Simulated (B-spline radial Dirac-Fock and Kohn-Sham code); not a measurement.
## Magnetic form factor of the 5f shell of Es⁸⁺

System: Es⁸⁺, [Rn] 5f5.

The computed values come from a radial atomic solver: Dirac-Fock orbitals of the configuration average with a finite nucleus. ⟨j_K⟩ is the integral of the 5f radial density with the spherical Bessel function j_K(4πsr), s = sin θ/λ.

Hund's rules give S = 5/2, L = 5, J = 5/2 for 5f5, so g = 0.286, and the dipole approximation is F = ⟨j0⟩ + C₂⟨j2⟩ with C₂ = (2 − g)/g = 6.000.

```csv
s (Å⁻¹),⟨j0⟩,⟨j2⟩,⟨j4⟩,⟨j6⟩,F (dipole)
0,1.0000,0.0000,0.0000,0.0000,1.0000
0.05,0.9815,0.0074,0.0000,0.0000,1.0258
0.1,0.9278,0.0284,0.0003,0.0000,1.0984
0.15,0.8446,0.0600,0.0016,0.0000,1.2045
0.2,0.7401,0.0975,0.0046,0.0001,1.3254
0.25,0.6236,0.1362,0.0100,0.0005,1.4409
0.3,0.5043,0.1714,0.0183,0.0012,1.5330
0.35,0.3900,0.1998,0.0292,0.0027,1.5885
0.4,0.2867,0.2190,0.0424,0.0050,1.6006
0.45,0.1979,0.2284,0.0567,0.0085,1.5684
0.5,0.1255,0.2284,0.0713,0.0130,1.4960
0.6,0.0283,0.2056,0.0972,0.0250,1.2617
0.7,-0.0165,0.1642,0.1141,0.0393,0.9688
0.8,-0.0268,0.1178,0.1197,0.0533,0.6800
0.9,-0.0186,0.0755,0.1151,0.0648,0.4345
1,-0.0035,0.0420,0.1031,0.0722,0.2485
1.1,0.0117,0.0184,0.0869,0.0753,0.1220
1.2,0.0235,0.0038,0.0693,0.0744,0.0464
1.4,0.0342,-0.0057,0.0372,0.0637,-0.0002
1.6,0.0317,-0.0015,0.0149,0.0473,0.0227
```

Radial moments of the shell: ⟨r²⟩ = 1.016, ⟨r⁴⟩ = 1.680, ⟨r⁶⟩ = 4.210 in powers of bohr.
